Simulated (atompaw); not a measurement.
## Ra (Z = 88): PAW (atompaw) pseudisation with PBE, scalar-relativistic reference atom.

| Item | Value |
| --- | --- |
| Element | Ra (Z = 88) |
| Generator | atompaw 4.2.0.5 |
| Type | PAW |
| Functional | PBE |
| Relativity | scalar-relativistic |
| Frozen core | [Xe] 4f14 5d10 |
| Valence charge | 10 |
| Reference configuration | 6s2 6p6 6d0 7s0 7p0 (charge +2) |
| Partial waves | 6s (bound): rc 1.85 bohr; 7s (bound, empty): rc 3.00 bohr; 6p (bound): rc 3.00 bohr; 7p (bound, empty): rc 3.00 bohr; 6d (bound, empty): rc 3.00 bohr; 6d channel at 3.9 Ry: rc 3.00 bohr |
| Local potential | bessel scheme, radius 2.85 bohr |
| Core correction | smooth core density matched at 2.40 bohr |
| Augmentation charge | sinc compensation charge, radius 2.95 bohr; PAW radius 3.00 bohr; waves and projectors: modrrkj vanderbiltortho |

* Cutoffs needed: 12 Ry and 25 Ry (the cutoffs (Ry, on a coarse ladder) from which the occupation-weighted sum of valence levels, in a spherical-Bessel basis at the reference potential, stays within 10 and 1 mRy of its value at 400 Ry)
* Ghost test: no extra level below or beside the all-electron valence levels (s, p, d, f tested) (spherical-Bessel basis up to 400 Ry, 20 bohr box)
* Lowest eigenvalue of the overlap operator: 0.53 (s channel)
* Overlap eigenvalues printed by atompaw (projector basis): 0.544, 0.545, 1.21, 3.54, 9.58, 31
* Share of each valence orbital outside the PAW sphere: 6s 2 %, 7s 80 %, 6p 9 %, 7p 91 %, 6d 51 %

The atompaw run behind this took 27 s of wall time on one thread (processor not recorded).
